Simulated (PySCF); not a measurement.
**Radial density of Rn (radon, neutral)**

UHF, [Xe] 4f14 5d10 6s2 6p5 6d1, one real determinant (an excited configuration). All numbers are calculated (PySCF 2.14, a scalar-relativistic core potential, in aug-cc-pVQZ-PP with ECP60MDF (7s7p5d3f2g, 92 functions)). This is the valence pseudo-density: the core potential removes the inner electrons and smooths the orbitals near the nucleus.

```json
{"r (bohr)": "0.00239", "4πr²ρ (e/bohr)": "1.303e-05", "4πr²(ρα − ρβ)": "0.0000"}
{"r (bohr)": "0.00402", "4πr²ρ (e/bohr)": "3.506e-05", "4πr²(ρα − ρβ)": "0.0000"}
{"r (bohr)": "0.00676", "4πr²ρ (e/bohr)": "8.762e-05", "4πr²(ρα − ρβ)": "0.0000"}
{"r (bohr)": "0.0114", "4πr²ρ (e/bohr)": "0.0001939", "4πr²(ρα − ρβ)": "0.0000"}
{"r (bohr)": "0.0191", "4πr²ρ (e/bohr)": "0.0003772", "4πr²(ρα − ρβ)": "0.0000"}
{"r (bohr)": "0.0322", "4πr²ρ (e/bohr)": "0.0005833", "4πr²(ρα − ρβ)": "0.0000"}
{"r (bohr)": "0.0541", "4πr²ρ (e/bohr)": "0.0007557", "4πr²(ρα − ρβ)": "0.0000"}
{"r (bohr)": "0.0910", "4πr²ρ (e/bohr)": "0.001462", "4πr²(ρα − ρβ)": "0.0000"}
{"r (bohr)": "0.153", "4πr²ρ (e/bohr)": "0.009001", "4πr²(ρα − ρβ)": "0.0001"}
{"r (bohr)": "0.257", "4πr²ρ (e/bohr)": "0.1387", "4πr²(ρα − ρβ)": "0.0011"}
{"r (bohr)": "0.433", "4πr²ρ (e/bohr)": "3.576", "4πr²(ρα − ρβ)": "0.0279"}
{"r (bohr)": "0.728", "4πr²ρ (e/bohr)": "23.95", "4πr²(ρα − ρβ)": "0.1225"}
{"r (bohr)": "1.22", "4πr²ρ (e/bohr)": "13.31", "4πr²(ρα − ρβ)": "0.0507"}
{"r (bohr)": "2.06", "4πr²ρ (e/bohr)": "4.739", "4πr²(ρα − ρβ)": "0.6429"}
{"r (bohr)": "3.46", "4πr²ρ (e/bohr)": "1.083", "4πr²(ρα − ρβ)": "0.3670"}
{"r (bohr)": "5.83", "4πr²ρ (e/bohr)": "0.2020", "4πr²(ρα − ρβ)": "0.1863"}
{"r (bohr)": "9.80", "4πr²ρ (e/bohr)": "0.002885", "4πr²(ρα − ρβ)": "0.0029"}
```

⟨L²⟩ = 7.96 against 12 for a pure F term, so this real determinant mixes terms. Energies and moments cover only the electrons outside the core potential. Spin-orbit coupling, absent here, splits the open shell strongly. The outer electron is Rydberg-like, and this basis confines it to a smaller radius and binds it less than a complete one would.
